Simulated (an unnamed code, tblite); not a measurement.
Removing an electron: [Ga(NMe2)H3]- (C2H9GaN⁻). Total charge -1; singlet. Geometry: PBE-D4/def2-SVPD. The unnamed code, gas phase; energy differences of separate SCF runs; the oxidised species was run as a doublet alone.

```xyz
13

Ga    1.144    0.543   -1.250
N     0.029    0.270    0.358
C     0.290   -0.919    1.118
C    -1.381    0.480    0.194
H    -0.164   -0.867    2.145
H     1.382   -1.072    1.243
H    -0.123   -1.866    0.652
H    -1.575    1.403   -0.391
H    -1.916   -0.365   -0.340
H    -1.906    0.590    1.183
H     2.682    0.398   -0.758
H     0.772    2.018   -1.809
H     0.765   -0.613   -2.345
```

The xTB rows come from tblite.

Task: Estimate orbital energies and vertical ionisation energies at: GFN1-xTB; PBE-D4/def2-TZVPD; r2SCAN-D4/def2-TZVPD; PBE0-D4/def2-TZVPD.

Result: 
```tsv
level	−HOMO (eV)	vertical IE (eV)	−LUMO (eV)	HOMO–LUMO gap (eV)	remarks
GFN1-xTB	4.44	7.88	-0.78	5.22	–
PBE-D4/def2-TZVPD	-0.16	2.71	-3.10	2.94	HOMO above zero (-1 singlet)
r2SCAN-D4/def2-TZVPD	0.00	2.64	-3.76	3.76	–
PBE0-D4/def2-TZVPD	1.01	2.78	-3.65	4.66	–
```

  A HOMO above zero means that the electron is unbound at that level or that self-interaction error raises the level; the energy of removing that electron tells which. Raw xTB energy differences between charge states are shifted by several eV; the methods need an empirical correction for them.

Cost (inputs of 13 atoms), on Arm Neoverse V2: r2SCAN-D4/def2-TZVPD single point in the unnamed code (2 runs), 11 to 19 s each on 2 threads. The hosts were shared with other jobs. The unnamed code was a development build.
